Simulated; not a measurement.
Program: an electronic-structure code.

The input (input.yaml):

```yaml
crystal:
  periodic: [false, false, false]
  atoms:
    - { symbol: C, position_ang: [-1.421871, 1.447599, -0.435146] }
    - { symbol: C, position_ang: [-1.081695, 0.553403, -1.39774] }
    - { symbol: Al, position_ang: [0.062116, -1.013905, -1.052159] }
    - { symbol: Si, position_ang: [1.238452, -1.127917, 1.140187] }
    - { symbol: O, position_ang: [1.758439, 0.418722, 1.640873] }
    - { symbol: H, position_ang: [-1.058318, 1.356727, 0.605878] }
    - { symbol: H, position_ang: [-2.086478, 2.312612, -0.61577] }
    - { symbol: H, position_ang: [-1.514274, 0.737706, -2.401301] }
    - { symbol: H, position_ang: [0.183337, -2.142013, -2.18153] }
    - { symbol: H, position_ang: [2.490372, -1.957754, 1.08371] }
    - { symbol: H, position_ang: [0.370978, -1.783249, 2.196111] }
    - { symbol: H, position_ang: [-1.271871, 1.547599, -0.435146] }
basis:
  gaussian: { orbitals: def2-SVP }
hamiltonian:
  xc: blyp
neb:
  order_check: false
  images: 7
  f_tol: 0.05
  max_iterations: 8
  initial_path: linear
  final_atoms:
    - { symbol: C, position_ang: [-1.93151104, 1.46971624, -0.53620705] }
    - { symbol: C, position_ang: [-1.29709638, 0.66372552, -1.42526308] }
    - { symbol: Al, position_ang: [0.24249605, -0.46232372, -0.95336644] }
    - { symbol: Si, position_ang: [1.24768662, -0.51876279, 1.32359142] }
    - { symbol: O, position_ang: [1.97753052, -2.03427585, 1.60535682] }
    - { symbol: H, position_ang: [-1.62104832, 1.5382612, 0.52224263] }
    - { symbol: H, position_ang: [-2.79596399, 2.10318752, -0.80920421] }
    - { symbol: H, position_ang: [-1.69708958, 0.66950318, -2.45907669] }
    - { symbol: H, position_ang: [0.89971156, -1.39219165, -2.0857062] }
    - { symbol: H, position_ang: [0.24266465, -0.37578095, 2.43193098] }
    - { symbol: H, position_ang: [2.23367987, 0.61597362, 1.52360199] }
    - { symbol: H, position_ang: [2.57594004, -2.33233231, 0.89609983] }
```

Run as:

```bash
$ dft run input.yaml --threads 2 --pin off --max-ram 3072MiB --backend cpu --events-out ev --progress --plain --runs-dir out
```

Is this a sound run?

The last atom was typed 0.18 Å from the first. The program accepted the input, but its numbers aren't properties of this system. The run was cut off at its time limit.

```
WARN: NEB end point (image 0): max|allowed force component| = 1.656e3 eV/Å (the criterion of neb.relax_end_points is 1.000e-2). That is over neb.f_tol: it is no minimum, so the barrier can be far off. Relax it first
NEB end point (image 8): max|allowed force component| = 5.576e-3 eV/Å (the criterion of neb.relax_end_points is 1.000e-2)
NEB iter   1: max|band force component| = 1.050e1 eV/Å  barrier→ = 0.0000 eV  barrier← = 234.5922 eV  Δτ_max = 0.2000 Å  (1626 SCF iters)
NEB iter   2: max|band force component| = 3.612e0 eV/Å  barrier→ = 0.0000 eV  barrier← = 234.5922 eV  Δτ_max = 0.2000 Å  (347 SCF iters)
Error: SIGTERM received: run cancelled behind 561 evaluations of the mean field
```

The BLYP/def2-SVP path search behind this (12 atoms in its input) was stopped at its time limit after 90 s of wall time on 2 threads of Arm Neoverse V1, with a peak memory of 0.23 GiB. The host was shared, so the time is rough. The program was a development build.
